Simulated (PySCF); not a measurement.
Isomers of C6H13NO2Si.

All values: PBE0/pcSseg-1 (PySCF) at GFN2-xTB geometries, gas phase, one conformer each.

Question: Rank by dipole moment, lowest first.
A. `[CH3:1]/[CH:2]=[CH:3]/[Si@@H:4]([NH:5][CH3:6])[O:7][C:8]([CH3:9])=[O:10]` with C2–C3–Si4–N5 129°, C3–Si4–N5–C6 164°, C3–Si4–O7–C8 59°, Si4–O7–C8–C9 -179°
B. `[CH3:1][CH:2]([CH3:3])[C@@H:4]1[CH2:5][Si@@H:6]([C:7]([NH2:8])=[O:9])[O:10]1` with C1–C2–C4–C5 167°, C5–Si6–C7–N8 77°, Si6–C7–N8–H 176° and 6°, C2–C4–C5–Si6 -110°, C4–C5–Si6–C7 -115°, C5–Si6–O10–C4 8°, C2–C4–O10–Si6 111°
C. `[H]/[N:10]=[CH:9]/[C:6]([SiH2:5][C:3]([O:2][CH3:1])=[O:4])([CH3:7])[CH3:8]` with C1–O2–C3–O4 0°, O2–C3–Si5–C6 119°, C3–Si5–C6–C7 66°, Si5–C6–C9–N10 -96°
D. `[CH3:1][CH2:2][CH2:3][O:4][Si@@:5]([CH3:6])([C:7]#[N:8])[O:9][CH3:10]` with C1–C2–C3–O4 -68°, C2–C3–O4–Si5 159°, C3–O4–Si5–C6 -55°, O4–Si5–O9–C10 -176°
E. `[CH2:1]=[CH:2][O:3][SiH2:4][CH2:5][C:6](=[O:7])[N:8]([CH3:9])[CH3:10]` with C1–C2–O3–Si4 0°, C2–O3–Si4–C5 180°, O3–Si4–C5–C6 178°, Si4–C5–C6–O7 5°, C5–C6–N8–C9 2°
F. `[CH2:1]=[C:2]([O:3][SiH2:4][OH:5])[N:6]1[CH2:7][CH2:8][CH2:9][CH2:10]1` with C1–C2–O3–Si4 1°, C2–O3–Si4–O5 -178°, O3–Si4–O5–H -37°, C1–C2–N6–C7 20°, C2–N6–C7–C8 153°, N6–C7–C8–C9 26°, C7–C8–C9–C10 -38°, C8–C9–C10–N6 36°

Answer: C (1.50 D), A (2.10 D), F (2.75 D), B (3.18 D), D (3.45 D), E (4.33 D).

Question: Rank by the lowest Hirshfeld charge on any atom, lowest value first.
A. `[CH3:1][C:2](=[O:3])[NH:4][SiH:5]1[CH2:6][CH2:7][O:8][CH2:9][CH2:10]1` with C1–C2–N4–Si5 -178°, C2–N4–Si5–C6 178°, N4–Si5–C6–C7 163°, Si5–C6–C7–O8 -58°, C6–C7–O8–C9 74°, C7–O8–C9–C10 -72°
B. `[CH3:1][CH:2]([CH3:3])[C@@H:4]1[CH2:5][Si@@H:6]([C:7]([NH2:8])=[O:9])[O:10]1` with C1–C2–C4–C5 167°, C5–Si6–C7–N8 77°, Si6–C7–N8–H 176° and 6°, C2–C4–C5–Si6 -110°, C4–C5–Si6–C7 -115°, C5–Si6–O10–C4 8°, C2–C4–O10–Si6 111°
C. `[CH3:1][CH2:2][CH2:3][O:4][Si@@:5]([CH3:6])([C:7]#[N:8])[O:9][CH3:10]` with C1–C2–C3–O4 -68°, C2–C3–O4–Si5 159°, C3–O4–Si5–C6 -55°, O4–Si5–O9–C10 -176°
D. `[CH2:1]=[C:2]([O:3][SiH2:4][OH:5])[N:6]1[CH2:7][CH2:8][CH2:9][CH2:10]1` with C1–C2–O3–Si4 1°, C2–O3–Si4–O5 -178°, O3–Si4–O5–H -37°, C1–C2–N6–C7 20°, C2–N6–C7–C8 153°, N6–C7–C8–C9 26°, C7–C8–C9–C10 -38°, C8–C9–C10–N6 36°
E. `[H]/[N:10]=[CH:9]/[C:6]([SiH2:5][C:3]([O:2][CH3:1])=[O:4])([CH3:7])[CH3:8]` with C1–O2–C3–O4 0°, O2–C3–Si5–C6 119°, C3–Si5–C6–C7 66°, Si5–C6–C9–N10 -96°

Answer: D (-0.313 e), B (-0.296 e), A (-0.261 e), E (-0.248 e), C (-0.219 e).

Question: Rank by LUMO energy, highest first.
A. `[CH3:1]/[CH:2]=[CH:3]/[Si@@H:4]([NH:5][CH3:6])[O:7][C:8]([CH3:9])=[O:10]` with C2–C3–Si4–N5 129°, C3–Si4–N5–C6 164°, C3–Si4–O7–C8 59°, Si4–O7–C8–C9 -179°
B. `[CH2:1]=[CH:2][O:3][SiH2:4][CH2:5][C:6](=[O:7])[N:8]([CH3:9])[CH3:10]` with C1–C2–O3–Si4 0°, C2–O3–Si4–C5 180°, O3–Si4–C5–C6 178°, Si4–C5–C6–O7 5°, C5–C6–N8–C9 2°
C. `[CH2:1]=[C:2]([O:3][SiH2:4][OH:5])[N:6]1[CH2:7][CH2:8][CH2:9][CH2:10]1` with C1–C2–O3–Si4 1°, C2–O3–Si4–O5 -178°, O3–Si4–O5–H -37°, C1–C2–N6–C7 20°, C2–N6–C7–C8 153°, N6–C7–C8–C9 26°, C7–C8–C9–C10 -38°, C8–C9–C10–N6 36°
D. `[H]/[N:10]=[CH:9]/[C:6]([SiH2:5][C:3]([O:2][CH3:1])=[O:4])([CH3:7])[CH3:8]` with C1–O2–C3–O4 0°, O2–C3–Si5–C6 119°, C3–Si5–C6–C7 66°, Si5–C6–C9–N10 -96°
E. `[CH3:1][C:2](=[O:3])[NH:4][SiH:5]1[CH2:6][CH2:7][O:8][CH2:9][CH2:10]1` with C1–C2–N4–Si5 -178°, C2–N4–Si5–C6 178°, N4–Si5–C6–C7 163°, Si5–C6–C7–O8 -58°, C6–C7–O8–C9 74°, C7–O8–C9–C10 -72°
F. `[CH3:1][CH2:2][CH2:3][O:4][Si@@:5]([CH3:6])([C:7]#[N:8])[O:9][CH3:10]` with C1–C2–C3–O4 -68°, C2–C3–O4–Si5 159°, C3–O4–Si5–C6 -55°, O4–Si5–O9–C10 -176°

Answer: C (0.89 eV), B (0.64 eV), E (0.41 eV), A (-0.15 eV), F (-0.34 eV), D (-0.62 eV).

All values together:

| SMILES | μ (D) | HOMO (eV) | LUMO (eV) | lowest IAO charge (e) | highest IAO charge (e) | lowest Hirshfeld charge (e) | highest Hirshfeld charge (e) |
| --- | --- | --- | --- | --- | --- | --- | --- |
| CC[C@@]1(/C=N/C)CO[SiH2]O1 | 1.23 | -7.28 | -0.31 | -0.661 (O) | +1.218 (Si) | -0.246 (O) | +0.465 (Si) |
| C=C(O[SiH2]O)N1CCCC1 | 2.75 | -5.46 | 0.89 | -0.792 (O) | +1.230 (Si) | -0.313 (O) | +0.458 (Si) |
| CCC[C@@H]1C[Si@H](C(N)=O)O1 | 3.53 | -6.95 | -0.73 | -0.690 (O) | +1.077 (Si) | -0.296 (O) | +0.432 (Si) |
| C/C=C/[Si@@H](NC)OC(C)=O | 2.10 | -6.77 | -0.15 | -0.682 (N) | +1.211 (Si) | -0.265 (O) | +0.428 (Si) |
| CC(=O)N[SiH]1CCOCC1 | 3.29 | -7.20 | 0.41 | -0.609 (N) | +1.026 (Si) | -0.261 (O) | +0.384 (Si) |
| CC(C)[C@@H]1C[Si@@H](C(N)=O)O1 | 3.18 | -6.97 | -0.71 | -0.691 (O) | +1.073 (Si) | -0.296 (O) | +0.431 (Si) |
| [H]/N=C/C(C)(C)[SiH2]C(=O)OC | 1.50 | -7.33 | -0.62 | -0.456 (O) | +0.709 (Si) | -0.248 (O) | +0.337 (Si) |
| C=CO[SiH2]CC(=O)N(C)C | 4.33 | -6.69 | 0.64 | -0.606 (C) | +1.008 (Si) | -0.257 (O) | +0.379 (Si) |
| CCCO[Si@@](C)(C#N)OC | 3.45 | -8.49 | -0.34 | -0.762 (C) | +1.452 (Si) | -0.219 (O) | +0.519 (Si) |

Conformers: `[CH3:1][CH2:2][C@@:3]1(/[CH:4]=[N:5]/[CH3:6])[CH2:7][O:8][SiH2:9][O:10]1` with C1–C2–C3–C4 57°, C2–C3–C4–N5 72°, C2–C3–C7–O8 141°, C3–C7–O8–Si9 -17°, C7–O8–Si9–O10 6°, O8–Si9–O10–C3 8°; `[CH2:1]=[C:2]([O:3][SiH2:4][OH:5])[N:6]1[CH2:7][CH2:8][CH2:9][CH2:10]1` with C1–C2–O3–Si4 1°, C2–O3–Si4–O5 -178°, O3–Si4–O5–H -37°, C1–C2–N6–C7 20°, C2–N6–C7–C8 153°, N6–C7–C8–C9 26°, C7–C8–C9–C10 -38°, C8–C9–C10–N6 36°; `[CH3:1][CH2:2][CH2:3][C@@H:4]1[CH2:5][Si@H:6]([C:7]([NH2:8])=[O:9])[O:10]1` with C1–C2–C3–C4 178°, C2–C3–C4–C5 -74°, C5–Si6–C7–N8 -73°, Si6–C7–N8–H -9° and -175°; `[CH3:1]/[CH:2]=[CH:3]/[Si@@H:4]([NH:5][CH3:6])[O:7][C:8]([CH3:9])=[O:10]` with C2–C3–Si4–N5 129°, C3–Si4–N5–C6 164°, C3–Si4–O7–C8 59°, Si4–O7–C8–C9 -179°; `[CH3:1][C:2](=[O:3])[NH:4][SiH:5]1[CH2:6][CH2:7][O:8][CH2:9][CH2:10]1` with C1–C2–N4–Si5 -178°, C2–N4–Si5–C6 178°, N4–Si5–C6–C7 163°, Si5–C6–C7–O8 -58°, C6–C7–O8–C9 74°, C7–O8–C9–C10 -72°; `[CH3:1][CH:2]([CH3:3])[C@@H:4]1[CH2:5][Si@@H:6]([C:7]([NH2:8])=[O:9])[O:10]1` with C1–C2–C4–C5 167°, C5–Si6–C7–N8 77°, Si6–C7–N8–H 176° and 6°, C2–C4–C5–Si6 -110°, C4–C5–Si6–C7 -115°, C5–Si6–O10–C4 8°, C2–C4–O10–Si6 111°; `[H]/[N:10]=[CH:9]/[C:6]([SiH2:5][C:3]([O:2][CH3:1])=[O:4])([CH3:7])[CH3:8]` with C1–O2–C3–O4 0°, O2–C3–Si5–C6 119°, C3–Si5–C6–C7 66°, Si5–C6–C9–N10 -96°; `[CH2:1]=[CH:2][O:3][SiH2:4][CH2:5][C:6](=[O:7])[N:8]([CH3:9])[CH3:10]` with C1–C2–O3–Si4 0°, C2–O3–Si4–C5 180°, O3–Si4–C5–C6 178°, Si4–C5–C6–O7 5°, C5–C6–N8–C9 2°; `[CH3:1][CH2:2][CH2:3][O:4][Si@@:5]([CH3:6])([C:7]#[N:8])[O:9][CH3:10]` with C1–C2–C3–O4 -68°, C2–C3–O4–Si5 159°, C3–O4–Si5–C6 -55°, O4–Si5–O9–C10 -176°.

Timing: 9 timed runs behind this (PBE0/pcSseg-1 NMR shielding; inputs of 23 atoms) took 57 s to 3.8 min of wall time each (median 2.1 min), on one thread of various Arm Neoverse and Intel Xeon processors (where recorded). Some hosts were shared with other jobs.
